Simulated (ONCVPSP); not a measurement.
## Transferability test, ONCV potential for fermium

Fm (Z = 100), optimised norm-conserving Vanderbilt (ONCV), made with ONCVPSP 4.0.1 (LDA (Perdew-Zunger), scalar-relativistic). Core [Xe] 4f14 5d10, reference 5f12 6s2 6p6 7s1 7p1. Waves: 6s+7s: rc 2.05 bohr, ncon 4, nbas 8, qcut 5.4 1/bohr, 2 projectors; 6p+7p: rc 2.65 bohr, ncon 3, nbas 6, qcut 6.5 1/bohr, 2 projectors; d scattering state at 0.36 Ha: rc 2.05 bohr, ncon 4, nbas 8, qcut 4 1/bohr, 2 projectors, debl 0.4 Ha; 5f: rc 1.10 bohr, ncon 4, nbas 8, qcut 18.4 1/bohr, 3 projectors, debl 2.7 Ha. Local part: polynomial inside 0.80 bohr (lpopt 4, dvloc0 0 Ha). Core correction: Teter function, fcfact 3, rcfact 1.5.

In the d channel the program set the typed energies aside and used 0.050, 0.450 Ha.

Energies are relative to the spin-unpolarised reference configuration 5f12 6s2 6p6 7s1 7p1; without spin polarisation the order of configurations can differ from experiment.

| valence configuration | charge | ΔE all-electron (eV) | error AE − PS (meV) |
| --- | --- | --- | --- |
| 5f12 6s2 6p6 7s1 7p0 | +1 | 3.470 | -2.5 |
| 5f12 6s2 6p6 7s0 7p0 | +2 | 16.368 | -11 |
| 5f12 6s2 6p6 6d1 7s0 7p0 | +1 | 6.885 | -10 |

**Question.** What are ΔE and the potential's error for 5f12 6s2 6p6 7s2 7p0?

**Answer.** ΔE = -3.542 eV all-electron; the error (AE − PS) is +2.7 meV.

Levels in the configuration 5f12 6s2 6p6 7s1 7p0:

```
level  all-electron (eV)  pseudo (eV)
   5f            -12.040      -12.040
   6s            -67.311      -67.310
   6p            -32.057      -32.059
   7s             -9.892       -9.891
```

Note: ghosts flagged at negative energy: s at -321.3 eV, p at -152.7 eV, d at -0.36 eV; no localised positive-energy state flagged. A true bound ghost makes a file unfit for plane-wave use.

The ONCVPSP run behind this took 7.8 s of wall time on one thread (processor not recorded).
